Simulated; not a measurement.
Reactions of BClH$_{5}$NOSi, SMILES `N[SiH2]B(O)Cl`.

Isolated molecules relaxed with PBE0-D4/def2-TZVP; ΔE leaves out vibrations. CCSD(T)/CBS is the MP2 limit (def2-TZVPP, def2-QZVPP) plus CCSD(T) − MP2 in def2-TZVPP, frozen cores. This one scheme is used for every species. DFT in def2-TZVPP. Each species was taken in one conformer, which may not be the lowest.

```json
{"reaction": "`N[SiH2]B(O)Cl` + `C=N` → `C=N[SiH2]N` + `OBCl`", "CCSD(T)/CBS(def2) (kJ/mol)": "-73"}
{"reaction": "`N[SiH2]B(O)Cl` + H₂O → `OB(O)Cl` + `N[SiH3]`", "CCSD(T)/CBS(def2) (kJ/mol)": "-141"}
{"reaction": "`N[SiH2]B(O)Cl` + PH₃ → `N[SiH2]P` + `OBCl`", "CCSD(T)/CBS(def2) (kJ/mol)": "-43"}
{"reaction": "`N[SiH2]B(O)Cl` + H₂ → `OB([SiH3])Cl` + NH₃", "CCSD(T)/CBS(def2) (kJ/mol)": "?"}
{"reaction": "`N[SiH2]B(O)Cl` + HCl → `OB(Cl)Cl` + `N[SiH3]`", "CCSD(T)/CBS(def2) (kJ/mol)": "-95"}
{"reaction": "`N[SiH2]B(O)Cl` → `OBCl` + `N[SiH]`", "CCSD(T)/CBS(def2) (kJ/mol)": "?"}
{"reaction": "`N[SiH2]B(O)Cl` + `BS` → `BSB(O)Cl` + `N[SiH3]`", "CCSD(T)/CBS(def2) (kJ/mol)": "-58"}
{"reaction": "`N[SiH2]B(O)Cl` + CH₃OH → `COB(O)Cl` + `N[SiH3]`", "CCSD(T)/CBS(def2) (kJ/mol)": "?"}
{"reaction": "`N[SiH2]B(O)Cl` + H₂ → `N[SiH3]` + `OBCl`", "CCSD(T)/CBS(def2) (kJ/mol)": "-43"}
{"reaction": "`N[SiH2]B(O)Cl` + `NCN` → `NCN[SiH2]N` + `OBCl`", "CCSD(T)/CBS(def2) (kJ/mol)": "-90"}
```

(1) Fill in the missing values. (An estimate is asked.)

Largest T1 diagnostic: 0.015, for `N[SiH]`.

Results:

(1) The program gave: `N[SiH2]B(O)Cl` + H₂ → `OB([SiH3])Cl` + NH₃: +17.2 kJ/mol; `N[SiH2]B(O)Cl` → `OBCl` + `N[SiH]`: +129.1 kJ/mol; `N[SiH2]B(O)Cl` + CH₃OH → `COB(O)Cl` + `N[SiH3]`: -147.8 kJ/mol.

Wall times of runs on species here (2 to 14 atoms): PBE0-D4/def2-TZVPP single point (21 runs), 0.05 to 10 s each; PBE0-D4/def2-TZVP vibrational analysis (18 runs), 0.15 s to 4 min each. They ran on 2 to 4 threads of various AMD EPYC, Arm Neoverse and Intel Xeon processors (where recorded). Some hosts were shared with other jobs. The program was a development build.
